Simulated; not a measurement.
Lr69+, 34 electrons, occupied as [Ar] 3d10 4s2 4p4.

All-electron calculation, scalar-relativistic Kohn-Sham, r2SCAN, spin-polarised, spherical densities, finite nucleus; open shells are filled with parallel spins first (spin-orbit coupling, left out, can overturn this in heavy ions); meta-GGA in the generalised Kohn-Sham scheme; Fermi nuclear charge, rms radius 5.95 fm (estimated from 0.836 A^(1/3) + 0.57 fm). Program: a radial shooting solver on a logarithmic mesh with Libxc functionals.

Energy parts (eV):
part                       energy
total                  -902610.80
kinetic                1148790.24
electron-nucleus      -2178012.14
Hartree                 137419.26
exchange-correlation    -10808.16

Orbitals (lengths in bohr, moments of r in powers of bohr; r(90%) holds 90 % of the orbital's charge):
orbital,occ.,eigenvalue (eV),<r>,r(90%),<1/r>
1s up,1,-158456.4,0.01142,0.0215,153.0
1s down,1,-158450.7,0.01142,0.0215,153.0
2s up,1,-34656.91,0.04782,0.0752,36.23
2s down,1,-34655.39,0.04782,0.0752,36.22
2p up,3,-28385.47,0.04623,0.0759,28.04
2p down,3,-28382.12,0.04624,0.0759,28.04
3s up,1,-12198.68,0.1222,0.180,13.38
3s down,1,-12195.59,0.1223,0.180,13.38
3p up,3,-10471.19,0.1283,0.192,11.15
3p down,3,-10467.66,0.1283,0.192,11.15
3d up,5,-9278.913,0.1170,0.180,10.17
3d down,5,-9275.158,0.1170,0.180,10.17
4s up,1,-5925.463,0.2432,0.344,6.455
4s down,1,-5906.521,0.2432,0.344,6.461
4p up,3,-5284.286,0.2582,0.368,5.637
4p down,1,-5265.317,0.2583,0.368,5.637
4d up,0,-4804.975,0.2553,0.371,5.217
4d down,0,-4787.557,0.2552,0.371,5.222
5s up,0,-3459.505,0.4073,0.567,3.811
5s down,0,-3448.693,0.4085,0.568,3.800

The highest occupied level is 4p down at -5265.3 eV. Spin moment in Bohr magnetons: 2. The density falls to 0.001 e/bohr^3 at r = 0.68 bohr. Summed over all electrons, <r^2> = 0.7650 bohr^2, which gives a Langevin (diamagnetic) susceptibility term of -0.606 x 10^-6 cm^3/mol.

The calculation behind this needed 0.23 s of wall time on one thread (processor not recorded).
